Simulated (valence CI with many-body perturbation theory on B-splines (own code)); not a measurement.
# Lr LIII: E2, M1 decay

Method: configuration interaction combined with many-body perturbation theory (CI+MBPT): five valence electrons over a frozen Dirac-Fock core [Kr] 4d10, radial functions for each j: 7 s, 7 p, 7 d, 7 f, 4 g, 2 h, with the one-electron correlation potential Σ1, the two-electron term Σ2, the three-electron term Σ3, Breit, model QED; selected CI, second order for the rest (own B-spline code, finite nucleus).

The last digits are not significant, and no measured levels were compared; by estimate large intervals hold to a few tenths of a per cent, small ones and those within an open d or f shell to about a per cent. Among the levels kept, up to 500 cm⁻¹ of a level comes from second order outside the variational space, and about a tenth of that is noise between levels of different J, which matters for small intervals. Only levels of the ground parity were solved; by the run's estimate the other parity begins above the list, which can be wrong where configurations are misplaced.

Lines 51 to 100 of 120 in falling wavelength, among levels below 543210 cm⁻¹, chosen from the decays that carry over 1 % of a level's rate. Wavelengths and rates use the calculated energies. Electric multipoles are in the length gauge, E1 and E2 with the static RPA response of the core. Weak lines are less certain than strong ones. Lines between different terms over intervals too small for the method are left out, as are lines whose strength nearly cancels. Branching is blank where the lifetime is uncertain.

Levels are named by their leading jj configuration (3d3/2^4 stands for four electrons in 3d with j = 3/2), which in mixed levels can hold well under half, so a name can repeat and another be missing. Letters in brackets count levels of one name in rising energy.

| λ vac (Å) | Upper | Lower | Type | A (s⁻¹) | Branch % |
| --- | --- | --- | --- | --- | --- |
| 592.2 | (4f5/2^3 4f7/2^2) J=9/2 [c] | (4f5/2^4 4f7/2) J=9/2 [b] | M1 | 2.36e+03 | 2.1 |
| 589.7 | (4f5/2^3 4f7/2^2) J=13/2 [a] | (4f5/2^4 4f7/2) J=13/2 | M1 | 1.11e+05 | 63.0 |
| 574.6 | (4f5/2^3 4f7/2^2) J=5/2 [b] | (4f5/2^4 4f7/2) J=7/2 [b] | M1 | 3.40e+04 | 12.3 |
| 570.7 | (4f5/2^3 4f7/2^2) J=11/2 [b] | (4f5/2^4 4f7/2) J=9/2 [b] | M1 | 9.47e+03 |  |
| 570.0 | (4f5/2^3 4f7/2^2) J=13/2 [a] | (4f5/2^4 4f7/2) J=11/2 [a] | M1 | 6.17e+04 | 34.9 |
| 565.4 | (4f5/2^3 4f7/2^2) J=5/2 [c] | (4f5/2^4 4f7/2) J=5/2 [b] | M1 | 1.30e+04 | 14.1 |
| 560.8 | (4f5/2^3 4f7/2^2) J=7/2 [b] | (4f5/2^4 4f7/2) J=7/2 [b] | M1 | 2.61e+04 | 16.7 |
| 557.6 | (4f5/2^4 4f7/2) J=7/2 [a] | (4f5/2^5) J=5/2 | M1 | 2.21e+05 | 100.0 |
| 551.3 | (4f5/2^3 4f7/2^2) J=11/2 [a] | (4f5/2^4 4f7/2) J=9/2 [a] | M1 | 1.28e+05 | 60.7 |
| 547.8 | (4f5/2^3 4f7/2^2) J=9/2 [b] | (4f5/2^4 4f7/2) J=7/2 [b] | M1 | 4.59e+04 | 27.5 |
| 542.3 | (4f5/2^3 4f7/2^2) J=15/2 [a] | (4f5/2^4 4f7/2) J=15/2 | M1 | 1.74e+05 | 88.7 |
| 531.5 | (4f5/2^4 4f7/2) J=7/2 [c] | (4f5/2^4 4f7/2) J=9/2 [a] | M1 | 6.18e+03 | 28.4 |
| 523.6 | (4f5/2^3 4f7/2^2) J=11/2 [c] | (4f5/2^4 4f7/2) J=9/2 [b] | M1 | 4.30e+04 |  |
| 523.3 | (4f5/2^3 4f7/2^2) J=9/2 [d] | (4f5/2^4 4f7/2) J=9/2 [b] | M1 | 2.31e+03 | 1.3 |
| 520.6 | (4f5/2^4 4f7/2) J=5/2 [a] | (4f5/2^5) J=5/2 | M1 | 1.90e+05 | 100.0 |
| 518.9 | (4f5/2^3 4f7/2^2) J=9/2 [c] | (4f5/2^4 4f7/2) J=7/2 [b] | M1 | 6.94e+04 | 61.3 |
| 512.1 | (4f5/2^3 4f7/2^2) J=3/2 [a] | (4f5/2^4 4f7/2) J=1/2 | M1 | 1.70e+05 | 57.0 |
| 500.5 | (4f5/2^3 4f7/2^2) J=1/2 | (4f5/2^4 4f7/2) J=1/2 | M1 | 4.65e+04 | 15.2 |
| 500.3 | (4f5/2^4 4f7/2) J=3/2 [a] | (4f5/2^5) J=5/2 | M1 | 1.16e+05 | 100.0 |
| 498.6 | (4f5/2^3 4f7/2^2) J=5/2 [a] | (4f5/2^4 4f7/2) J=3/2 [a] | M1 | 1.23e+05 | 26.9 |
| 496.9 | (4f5/2^3 4f7/2^2) J=17/2 [a] | (4f5/2^4 4f7/2) J=15/2 | M1 | 1.44e+05 | 100.0 |
| 491.7 | (4f5/2^3 4f7/2^2) J=15/2 [b] | (4f5/2^4 4f7/2) J=13/2 | M1 | 9.48e+04 | 99.4 |
| 479.9 | (4f5/2^3 4f7/2^2) J=5/2 [a] | (4f5/2^4 4f7/2) J=5/2 [a] | M1 | 1.85e+05 | 40.4 |
| 478.5 | (4f5/2^3 4f7/2^2) J=7/2 [c] | (4f5/2^4 4f7/2) J=9/2 [b] | M1 | 7.25e+04 | 55.0 |
| 472.7 | (4f5/2^3 4f7/2^2) J=7/2 [b] | (4f5/2^4 4f7/2) J=9/2 [a] | M1 | 1.17e+05 | 74.5 |
| 472.0 | (4f5/2^3 4f7/2^2) J=9/2 [a] | (4f5/2^4 4f7/2) J=7/2 [a] | M1 | 3.80e+05 | 91.5 |
| 470.0 | (4f5/2^3 4f7/2^2) J=3/2 [a] | (4f5/2^4 4f7/2) J=3/2 [a] | M1 | 9.98e+04 | 33.5 |
| 469.5 | (4f5/2^3 4f7/2^2) J=9/2 [c] | (4f5/2^4 4f7/2) J=11/2 [a] | M1 | 2.57e+04 | 22.7 |
| 468.5 | (4f5/2^3 4f7/2^2) J=11/2 [b] | (4f5/2^4 4f7/2) J=13/2 | M1 | 1.02e+04 |  |
| 465.7 | (4f5/2^3 4f7/2^2) J=13/2 [b] | (4f5/2^4 4f7/2) J=13/2 | M1 | 2.01e+04 | 19.4 |
| 465.2 | (4f5/2^3 4f7/2^2) J=9/2 [d] | (4f5/2^4 4f7/2) J=7/2 [b] | M1 | 1.56e+04 | 8.6 |
| 463.4 | (4f5/2^3 4f7/2^2) J=9/2 [b] | (4f5/2^4 4f7/2) J=9/2 [a] | M1 | 4.91e+04 | 29.4 |
| 460.2 | (4f5/2^3 4f7/2^2) J=1/2 | (4f5/2^4 4f7/2) J=3/2 [a] | M1 | 2.60e+05 | 84.8 |
| 460.0 | (4f5/2^4 4f7/2) J=1/2 | (4f5/2^5) J=5/2 | E2 | 1.96e+01 | 7.4 |
| 457.5 | (4f5/2^3 4f7/2^2) J=5/2 [c] | (4f5/2^4 4f7/2) J=7/2 [b] | M1 | 2.65e+04 | 28.6 |
| 455.9 | (4f5/2^3 4f7/2^2) J=11/2 [b] | (4f5/2^4 4f7/2) J=11/2 [a] | M1 | 4.16e+04 |  |
| 454.3 | (4f5/2^3 4f7/2^2) J=13/2 [c] | (4f5/2^4 4f7/2) J=13/2 | M1 | 3.23e+03 | 4.4 |
| 453.4 | (4f5/2^3 4f7/2^2) J=3/2 [a] | (4f5/2^4 4f7/2) J=5/2 [a] | M1 | 2.44e+04 | 8.2 |
| 453.3 | (4f5/2^3 4f7/2^2) J=13/2 [b] | (4f5/2^4 4f7/2) J=11/2 [a] | M1 | 1.05e+04 | 10.2 |
| 452.3 | (4f5/2^3 4f7/2^2) J=5/2 [a] | (4f5/2^4 4f7/2) J=7/2 [a] | M1 | 1.47e+05 | 32.0 |
| 450.9 | (4f5/2^3 4f7/2^2) J=7/2 [a] | (4f5/2^4 4f7/2) J=5/2 [a] | M1 | 2.24e+05 | 65.9 |
| 442.6 | (4f5/2^3 4f7/2^2) J=9/2 [c] | (4f5/2^4 4f7/2) J=9/2 [a] | M1 | 7.94e+03 | 7.0 |
| 442.5 | (4f5/2^3 4f7/2^2) J=13/2 [c] | (4f5/2^4 4f7/2) J=11/2 [a] | M1 | 5.19e+04 | 71.2 |
| 430.6 | (4f5/2^3 4f7/2^2) J=19/2 | (4f5/2^4 4f7/2) J=15/2 | E2 | 4.69e+00 | 1.2 |
| 430.5 | (4f5/2^3 4f7/2^2) J=11/2 [b] | (4f5/2^4 4f7/2) J=9/2 [a] | M1 | 9.57e+03 |  |
| 429.5 | (4f5/2^3 4f7/2^2) J=7/2 [c] | (4f5/2^4 4f7/2) J=7/2 [b] | M1 | 5.20e+04 | 39.5 |
| 426.4 | (4f5/2^3 4f7/2^2) J=7/2 [a] | (4f5/2^4 4f7/2) J=7/2 [a] | M1 | 7.86e+04 | 23.1 |
| 425.4 | (4f5/2^3 4f7/2^2) J=11/2 [c] | (4f5/2^4 4f7/2) J=11/2 [a] | M1 | 1.65e+04 |  |
| 425.1 | (4f5/2^3 4f7/2^2) J=9/2 [d] | (4f5/2^4 4f7/2) J=11/2 [a] | M1 | 8.07e+04 | 44.6 |
| 417.9 | (4f5/2^3 4f7/2^2) J=17/2 [b] | (4f5/2^4 4f7/2) J=15/2 | M1 | 1.35e+02 | 78.6 |

Timing: the calculation behind this took 8.1 min of wall time on one thread of Arm Neoverse V1. The host was shared with other jobs.
